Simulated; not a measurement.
Polarisability of the californium ion Cf2+, [Rn] 5f10, at imaginary frequency. All-electron calculation, scalar-relativistic Kohn-Sham, LB94 model potential, spin-unpolarised, spherical densities, finite nucleus; Fermi nuclear charge, rms radius 5.84 fm (estimated from 0.836 A^(1/3) + 0.57 fm). Program: a radial shooting solver on a logarithmic mesh with Libxc functionals. Response by self-consistent Sternheimer equations with the Hartree and adiabatic LDA kernel, the relativistic mass of each level held fixed and spin-orbit coupling left out.

w (hartree)  alpha1(iw) (bohr^3)
0.00266                    10.53
0.0143                     10.52
0.0360                     10.47
0.0697                     10.30
0.118                      9.940
0.186                      9.326
0.280                      8.512
0.413                      7.585
0.605                      6.546
0.892                      5.319
1.35                       3.908
2.12                       2.492
3.59                       1.312
6.94                      0.5109
17.5                      0.1153

Static values: alpha1 = 10.53 bohr^3 (1.561 angstrom^3; uncoupled 26.16). C6 = 76.31, triple-dipole C9 = 510.7 atomic units. One-pole (London) frequency 4 C6 / (3 alpha1^2) = 0.917 hartree, against 0.950 for minus the highest occupied eigenvalue.

The calculation behind this needed 1.2 s on one thread (processor not recorded).
